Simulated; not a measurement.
Reactions of C3H10N2 (`CNCCN`).

Isolated molecules relaxed with PBE0-D4/def2-TZVP; ΔE leaves out vibrations. CCSD(T)/CBS is the MP2 limit (def2-TZVPP, def2-QZVPP) plus CCSD(T) − MP2 in def2-TZVPP, frozen cores. This one scheme is used for every species. Triplets are unrestricted, without spin–orbit coupling. def2 core potentials past Kr. For Ga, Te outer-core shells are correlated without core-valence functions, which leaves a few kJ/mol of doubt a bond. Scalar relativity is left out up to krypton. Each species was taken in one conformer, which may not be the lowest. Close contacts that the SMILES don't draw, and that count in the energies: Zn···N 2.48 Å in `NC[CH2][ZnH]`.

Order these by ΔE at CCSD(T)/CBS, lowest first. (Estimate.)
A. `CNCCN` + `[ZnH2]` → `NC[CH2][ZnH]` + CH₃NH₂
B. `CNCCN` + CH₄ → `CCCNC` + NH₃
C. `CNCCN` + H₂ → ethylmethylamine + NH₃
D. `CNCCN` + H₂Te → `CNC[TeH]` + CH₃NH₂
E. `CNCCN` → `[CH2]` (triplet) + `CNCN`
F. `CNCCN` + `[CH3][Ga]([F])[F]` → `C[CH2][Ga]([F])[F]` + `NCCN`
G. `CNCCN` + H₂ → `CCN` + CH₃NH₂
H. `CNCCN` + `CCN` → `CCNCN` + dimethylamine

C (-22.2 kcal/mol), G (-18.1 kcal/mol), A (-12.1 kcal/mol), B (-5.4 kcal/mol), F (-3.0 kcal/mol), D (+2.3 kcal/mol), H (+6.0 kcal/mol), E (+102.3 kcal/mol).

Largest T1 diagnostic: 0.016, for `[ZnH2]`.

Wall-clock times of runs on species here (2 to 16 atoms): PBE0-D4/def2-TZVPP single point (19 runs), 0.05 to 4.4 s each; CCSD(T)/def2-TZVPP single point (17 runs), 0.1 s to 15 min each. They ran on 2 to 4 threads of various AMD EPYC, Arm Neoverse and Intel Xeon processors (where recorded). Some hosts were shared, and the program was a development build.
